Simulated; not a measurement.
Values are calculated unless marked as measured or tabulated.
Isoelectronic series with 51 electrons, all held in the configuration [Kr] 4d10 5s2 5p3, which need not be the ground one along the series. Level of theory: Dirac Kohn-Sham, BLYP, spin-unpolarised, spherical densities, finite nucleus; open shells fill j = l - 1/2 first; Fermi nuclear charge, rms radius of each element as measured or else 0.836 A^(1/3) + 0.57 fm (a radial shooting solver on a logarithmic mesh with Libxc functionals). Total energies (hartree) and mean radii <r> (bohr):

ion    E (hartree)   5p3/2   5p1/2   5s1/2
Sb     -6483.98045   3.000   2.848   2.227
Pr8+    -9227.2735   1.471   1.422   1.331
Ho16+  -12534.6743   1.061   1.021  0.9847
Re24+  -16442.4563  0.8410  0.8029  0.7851
Bi32+  -21000.9312  0.6989  0.6606  0.6516
Pa40+  -26279.1146  0.5985  0.5585  0.5543
Es48+  -32373.9863  0.5231  0.4806  0.4792
Bh56+  -39426.1124  0.4642  0.4182  0.4188
Mc64+  -47646.7239  0.4168  0.3662  0.3684

Time and hardware: 9 timed runs behind this took 0.1 to 0.12 s of wall time each (median 0.11 s), on one thread (processor not recorded).
